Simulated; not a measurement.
Ideal-gas functions of `[CH3][GeH2][Cl]` at 298.15 K and 1 bar, from a frequency run at PBE0-D4/def2-TZVP.

Molar mass 125.11 g/mol, point group Cs (symmetry number 1), electronic degeneracy 1, moments of inertia 45.953, 152.621, 188.944 u Å². Harmonic wavenumbers (cm⁻¹, unscaled): 131, 164, 416, 453, 618, 626, 712, 850, 863, 876, 1267, 1448, 1454, 2161, 2166, 3066, 3157, 3169.

Use S(trans) = R[1.5 ln M + 2.5 ln T − 1.1517]; rotational temperatures θ = 24.2544 K / I; S(rot) = R[ln(√π/σ · √(T³/θAθBθC)) + 1.5]; for each mode x = 1.438777 ν̃/T, S = R[x/(eˣ − 1) − ln(1 − e⁻ˣ)] and H = RT x/(eˣ − 1); 1 cm⁻¹ = 0.0119627 kJ/mol; R = 8.31446 J/(mol·K).

By hand: the entropy, in J/(mol·K).

Translation 169.1. Rotation: θ = 0.5278, 0.1589, 0.1284 K, giving 107.1. Vibration, mode by mode: 12.26, 10.47, 3.79, 3.29, 1.76, 1.70, 1.22, 0.71, 0.68, 0.64, 0.13, 0.06, 0.06, 0.00, 0.00, 0.00, 0.00, 0.00, in all 36.8. Electronic 0.0. Sum 313.0 J/(mol·K).

By hand: H − E and G − E in kJ/mol, counted from the electronic energy.

Zero-point energy ½ × 23597 × 0.0119627 = 141.1; thermal vibration 6.5; translation, rotation and pV give 4 RT = 9.9. H − E = 157.5 kJ/mol, and G − E = 157.5 − 298.15 × 313.0/1000 = 64.2 kJ/mol.

Vibration gives 12 % of the entropy, 12.3 J/(mol·K) of it from the mode under 150 cm⁻¹: soft modes count most, and the harmonic formula is weakest for them.

Wall times of runs on this molecule (8 atoms): PBE0-D4/def2-TZVP relaxation, 16 s; PBE0-D4/def2-TZVP vibrational analysis, 1.7 min. They ran on 2 threads (processor not recorded). The program was a development build.
